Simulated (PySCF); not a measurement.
Magnetic shielding above rings: a mixed set.

Probes without a nucleus sit at each ring's centroid and 1 Å off its mean plane on both sides; NICS is minus the shielding there, NICSzz its component along the normal. Level: GIAO PBE0/pcSseg-1 (PySCF, non-relativistic, gas phase) on the GFN2-xTB geometries, one conformer each. Atom numbers follow the mapped SMILES.

Question: Order these rings by mean NICS(1)zz, lowest (most negative) first (ppm).
A. ring C4–C5–C6–C7–C8 in `[CH3:1][P@@H:2](=[O:3])[C:4]1=[CH:5][CH2:6][CH2:7][CH2:8]1`
B. ring N2–C3–C4–C5 in `[CH3:1][N:2]1[CH2:3][CH2:4][CH2:5]1`
C. ring C2–O3–Si4–O6–C7 in `[O:1]=[C:2]1[O:3][SiH:4]([F:5])[O:6][C:7]1=[O:8]`
D. ring C6–C7–C8–N9 in `[CH2:1]=[CH:2][O:3][Si@@H:4]([OH:5])[C@@H:6]1[CH2:7][CH2:8][NH:9]1`
E. ring C3–C4–P5–C6–S9 in `[CH:1]#[C:2][c:3]1[cH:4][p:5][c:6]([CH2:7][CH3:8])[s:9]1`
F. ring C3–C4–C6–P7 in `[CH2:1]=[CH:2][C@@H:3]1[C@@H:4]([CH3:5])[CH2:6][P@H:7]1=[O:8]`
G. ring C3–C4–P6 in `[CH3:1][CH2:2][C:3]1=[C:4]([CH3:5])[P:6]1[CH2:7][OH:8]`

Answer: E (-22.1), G (-18.7), A (-2.7), C (-1.5), F (1.3), B (2.8), D (4.3).

```tsv
SMILES	ring	NICS(0)	NICS(1)	NICS(1)zz	HOMA	rms pucker (Å)	ring atoms with four or more neighbours
C#Cc1cpc(CC)s1	5-membered ring with P and S; formal bonds all aromatic	-10.7	-10.5	-22.1	0.76	0.00	0
CCC1=C(C)P1CO	3-membered ring with P; formal bonds 1 double, 2 single	-29.6	-9.3	-18.7	-1.22	0.00	0
C[P@@H](=O)C1=CCCC1	5-membered carbocycle; formal bonds 1 double, 4 single	-2.0	-3.1	-2.7	–	0.09	3
O=C1O[SiH](F)OC1=O	5-membered ring with 2 O and Si; formal bonds all single	-2.0	-2.4	-1.5	–	0.01	1
C=C[C@@H]1[C@@H](C)C[P@H]1=O	4-membered ring with P; formal bonds all single	-5.9	-3.4	1.3	–	0.13	4
CN1CCC1	4-membered ring with N; formal bonds all single	-3.0	-0.6	2.8	–	0.10	3
C=CO[Si@@H](O)[C@@H]1CCN1	4-membered ring with N; formal bonds all single	0.6	1.3	4.3	–	0.07	3
```

NICS(0) gives another order. The isotropic NICS(1) gives another order. HOMA uses Krygowski's 1993 parameters; it is left out where a ring has a four-coordinate atom, a triple bond, no multiple bond or a kind of bond without parameters. NICS(1) and NICS(1)zz are means over the two faces.

Time and hardware: 7 timed runs behind this (PBE0/pcSseg-1 NMR shielding; inputs of 9 to 20 atoms) took 24 s to 1.8 min of wall time each (median 43 s), on one thread of various Arm Neoverse and Intel Xeon processors (where recorded). Some hosts were shared, so the times are rough.
